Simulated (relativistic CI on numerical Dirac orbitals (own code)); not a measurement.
## Forbidden lines of Mt²⁵⁺

Calculated at this level of theory: Dirac-Coulomb-Breit CI, KLI orbitals optimised for each configuration, a model potential for QED, unscaled Slater integrals (own radial code, finite nucleus).

CI space (outside the closed core [Xe] 4f14): 5d¹⁰5f⁴6s², 5d¹⁰5f⁵6s, 5d¹⁰5f⁴6s6p, 5d¹⁰5f³6s²6p, 5d¹⁰5f³6s²5g, 5d⁹5f⁵6s², 5d¹⁰5f³6s²6d, 5d¹⁰5f³6s²7s, 5d¹⁰5f³6s²7d, 5d¹⁰5f²6s²6p², 5d¹⁰5f²6s6p³, 5d¹⁰5f6s²6p³, 5d¹⁰5f6s²5g6p², 5d¹⁰5f6s²6p²6d. Double excitations out of closed p, d and f shells are left out; levels of such configurations are missing from the list, as are those of other unlisted configurations, and high levels can miss mixing partners.

| λ vac (Å) | Lower | Upper | Type | A (s⁻¹) | gf | Branching (%) |
| --- | --- | --- | --- | --- | --- | --- |
| 1439.5 | 5d¹⁰5f⁴6s² ⁵I5 [3] | 5d¹⁰5f⁴6s² ³H4 [35] | M1 | 1.14e+03 | 3.20e-06 | 16.5 |
| 1679.3 | 5d¹⁰5f⁴6s² ³K7 [9] | 5d¹⁰5f⁴6s² ³L8 [52] | M1 | 9.71e+02 | 6.98e-06 | 90.1 |
| 1687.0 | 5d¹⁰5f⁴6s² ⁵I4 [6] | 5d¹⁰5f⁴6s² ³I5 [41] | M1 | 1.50e+03 | 7.03e-06 | 51.7 |
| 1703.4 | 5d¹⁰5f⁵6s ⁵G°2 [4] | 5d¹⁰5f⁵6s ⁵H°3 [25] | M1 | 1.11e+03 | 3.39e-06 | 4.5 |
| 1750.9 | 5d¹⁰5f⁴6s² ⁵I4 [6] | 5d¹⁰5f⁴6s² ⁵G5 [38] | M1 | 9.79e+02 | 4.95e-06 | 56.0 |
| 1810.8 | 5d¹⁰5f⁴6s² ³M8 [12] | 5d¹⁰5f⁴6s² ³M9 [51] | M1 | 1.90e+03 | 1.78e-05 | 98.4 |
| 1815.7 | 5d¹⁰5f⁴6s² ⁵I4 [6] | 5d¹⁰5f⁴6s² ³H4 [35] | M1 | 2.93e+03 | 1.30e-05 | 42.3 |
| 1870.4 | 5d¹⁰5f⁵6s ⁵G°3 [5] | 5d¹⁰5f⁵6s ³F°2 [32] | M1 | 1.52e+03 | 3.98e-06 | 3.5 |
| 1893.6 | 5d¹⁰5f⁴6s² ⁵I5 [3] | 5d¹⁰5f⁴6s² ⁵I6 [23] | M1 | 4.50e+03 | 3.15e-05 | 91.9 |
| 1898.4 | 5d¹⁰5f⁴6s² ⁵I4 [1] | 5d¹⁰5f⁴6s² ⁵I4 [6] | M1 | 2.15e+03 | 1.04e-05 | 98.7 |
| 2054.0 | 5d¹⁰5f⁵6s ⁵G°3 [5] | 5d¹⁰5f⁵6s ⁵H°3 [25] | M1 | 1.05e+03 | 4.66e-06 | 4.3 |
| 2105.8 | 5d¹⁰5f⁴6s² ⁵G2 [11] | 5d¹⁰5f⁴6s² ³G3 [40] | M1 | 2.41e+03 | 1.12e-05 | 34.4 |
| 2275.8 | 5d¹⁰5f⁴6s² ³F2 [2] | 5d¹⁰5f⁴6s² ⁵G3 [14] | M1 | 2.18e+03 | 1.19e-05 | 82.9 |
| 2289.5 | 5d¹⁰5f⁴6s² ⁵I6 [8] | 5d¹⁰5f⁴6s² ⁵I7 [27] | M1 | 1.76e+03 | 2.08e-05 | 66.5 |
| 2305.5 | 5d¹⁰5f⁴6s² ³K7 [9] | 5d¹⁰5f⁴6s² ³M8 [33] | M1 | 7.06e+02 | 9.56e-06 | 33.4 |
| 2521.3 | 5d¹⁰5f⁴6s² ³M8 [12] | 5d¹⁰5f⁴6s² ³M8 [33] | M1 | 1.41e+03 | 2.28e-05 | 66.5 |
| 2561.1 | 5d¹⁰5f⁵6s ⁵G°2 [4] | 5d¹⁰5f⁵6s ⁷H°3 [18] | M1 | 1.07e+03 | 7.35e-06 | 16.4 |
| 2612.3 | 5d¹⁰5f⁴6s² ⁵I4 [1] | 5d¹⁰5f⁴6s² ⁵I5 [3] | M1 | 2.34e+03 | 2.63e-05 | 100.0 |
| 2653.8 | 5d¹⁰5f⁴6s² ³K7 [9] | 5d¹⁰5f⁴6s² ⁵I7 [27] | M1 | 8.75e+02 | 1.39e-05 | 33.0 |
| 3689.4 | 5d¹⁰5f⁵6s ⁵G°3 [5] | 5d¹⁰5f⁵6s ⁷H°4 [16] | M1 | 1.36e+03 | 2.50e-05 | 61.0 |

Terms are leading LS components. Brackets give the number of a level in order of energy, since labels repeat. The list gives strong lines, with weight on those to low levels, among the lowest 400 of 6622 levels, so that lines to higher ones, which can be the strongest, are missing. Levels whose partners in the same complex of configurations lie outside the list can be far off, and so can their lines. Rates are taken at the computed energies, electric ones in the length gauge.

At this charge transitions that keep the count of f electrons are usually good to a few per cent. Terms inside the open d or f shell come out 10 to 20 % too wide with unscaled integrals. Levels that differ in their count of f electrons can be misplaced by several ten thousand cm⁻¹, since the correlation energy of f electrons is missing or only estimated; rates across such gaps can be off by orders of magnitude.

LS names give the leading component of a level, which can be under half, so a name can repeat, a term be missing and a line seem to break the LS rules.

Timing: the run behind this needed 10 s of wall time on one thread of AMD EPYC 7R43 (Zen 3). The host was shared with other jobs, which can slow a run.
